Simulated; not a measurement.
Consider the redistribution: `O=C=N[SiH](F)Cl` + `ClC1=CCB1` → `O=C=N[Si](F)(Cl)Cl` + `B1C=CC1`.

Calculated with an electronic-structure code (gas phase, PBE0-D4/def2-TZVP geometries, no zero-point term in ΔE). CBS: MP2 limit from def2 TZ/QZ plus the TZ coupled-cluster correction, frozen cores. Functionals use def2-TZVPP. Each species was taken in one conformer, which may not be the lowest.

```tsv
level	ΔE (kcal/mol)
PBE-QIDH	-35.5
MP2/def2-SVP	-34.6
```

Question: What does CCSD(T)/CBS give? (Estimate.)

Answer: Computed: -35.7 kcal/mol. The listed levels differ from it by 0.2, 1.1 kcal/mol.

Question: What do rigid-rotor, harmonic-oscillator terms from PBE0-D4/def2-TZVP frequencies (298.15 K, 1 bar) make of the CCSD(T)/CBS value? (Best estimate.)

Answer: the program gave: ΔZPE = +1.3 kcal/mol, ΔH = -34.3 kcal/mol, ΔS = -5 J/(mol·K), ΔG = -33.9 kcal/mol. Modes under 50 cm⁻¹ make the entropy rough.

Largest T1 diagnostic among the species: 0.014.

From r2SCAN to r2SCAN0 (25 % exact exchange), in def2-TZVPP and without D4, ΔE moves by −0.9 kcal/mol. In def2-TZVPP, CCSD(T) changes the Hartree–Fock value by +1.5 kcal/mol (the triples alone add +0.5 kcal/mol) and MP2 changes it by +0.8 kcal/mol.

CCSD(T)/CBS has its own doubt, a few kJ/mol and more with outer-core shells, so smaller differences from it don't rank the levels.

Wall times of runs on species here (7 to 9 atoms): PBE0-D4/def2-TZVPP single point (4 runs), 2.7 to 4.7 s each; CCSD(T)/def2-SVP single point (4 runs), 3.2 to 8 s each; CCSD(T)/def2-TZVPP single point (4 runs), 50 s to 2.9 min each; PBE0-D4/def2-TZVP vibrational analysis (4 runs), 1.8 to 3.2 min each. They ran on 2 to 4 threads of Arm Neoverse V1 (where recorded). Some hosts were shared, and the program was a development build.
